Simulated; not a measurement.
Consider the substitution at a C–S bond: `F/C=C/[S][AlH2]` + NH₃ → `N/C=C\F` + `[AlH2][SH]`.

Computed with an electronic-structure code on PBE0-D4/def2-TZVP structures; ΔE is electronic, products minus reactants. CCSD(T)/CBS is the MP2 limit (def2-TZVPP, def2-QZVPP) plus CCSD(T) − MP2 in def2-TZVPP, frozen cores. This one scheme is used for every species. Double bonds are as drawn, so ΔE can hold a change between cis and trans. Functionals use def2-TZVPP. B3LYP here is the variant with VWN-RPA as its local correlation; programs differ in this. Each species was taken in one conformer, which may not be the lowest.

```json
{"level": "r2SCAN-D4", "ΔE (kJ/mol)": "-4.6", "difference from CCSD(T)/CBS": "-0.2"}
{"level": "B3LYP-D4", "ΔE (kJ/mol)": "-16.5", "difference from CCSD(T)/CBS": "-12.1"}
{"level": "r2SCAN", "ΔE (kJ/mol)": "-5.7", "difference from CCSD(T)/CBS": "-1.3"}
{"level": "B3LYP", "ΔE (kJ/mol)": "-24.8", "difference from CCSD(T)/CBS": "-20.4"}
{"level": "HF/def2-TZVPP", "ΔE (kJ/mol)": "-35.4", "difference from CCSD(T)/CBS": "-31.0"}
{"level": "MP2/def2-TZVPP", "ΔE (kJ/mol)": "3.8", "difference from CCSD(T)/CBS": "8.2"}
{"level": "CCSD/def2-TZVPP", "ΔE (kJ/mol)": "-12.2", "difference from CCSD(T)/CBS": "-7.8"}
{"level": "MP2/def2-QZVPP", "ΔE (kJ/mol)": "4.4", "difference from CCSD(T)/CBS": "8.8"}
{"level": "MP2/CBS(def2)", "ΔE (kJ/mol)": "5.0", "difference from CCSD(T)/CBS": "9.4"}
{"level": "CCSD/CBS(def2)", "ΔE (kJ/mol)": "-11.0", "difference from CCSD(T)/CBS": "-6.6"}
{"level": "CCSD(T)/CBS", "ΔE (kJ/mol)": "-4.4", "difference from CCSD(T)/CBS": "0"}
```

Largest T1 diagnostic among the species: 0.013.

The D4 term adds +8.3 kJ/mol with B3LYP and +4.4 kJ/mol with PBE0; it sums over pairs of atoms, weighted by their polarisabilities, and B3LYP, whose exchange is more repulsive, gets the larger term. In def2-TZVPP, CCSD(T) changes the Hartree–Fock value by +29.8 kJ/mol (the triples alone add +6.5 kJ/mol) and MP2 changes it by +39.3 kJ/mol.

CCSD(T)/CBS has its own doubt, a few kJ/mol and more with outer-core shells, so smaller differences from it don't rank the levels.

Wall times of runs on species here (4 to 9 atoms): PBE0-D4/def2-TZVPP single point (4 runs), 0.46 to 2.8 s each on 2 to 4 threads; B3LYP-D4/def2-TZVPP single point (4 runs), 0.83 to 4.2 s each on 2 to 4 threads; PBE0-D4/def2-TZVP relaxation (4 runs), 2.4 to 31 s each on 2 to 4 threads; MP2/def2-QZVPP single point (2 runs), 11 to 17 s each on 2 to 4 threads; PBE0-D4/def2-TZVP vibrational analysis (3 runs), 7.5 to 64 s each on 2 threads; CCSD(T)/def2-QZVPP single point (2 runs), 10 to 59 s each on 2 threads. They ran on various AMD EPYC and Arm Neoverse processors (where recorded). Some hosts were shared, and the program was a development build.
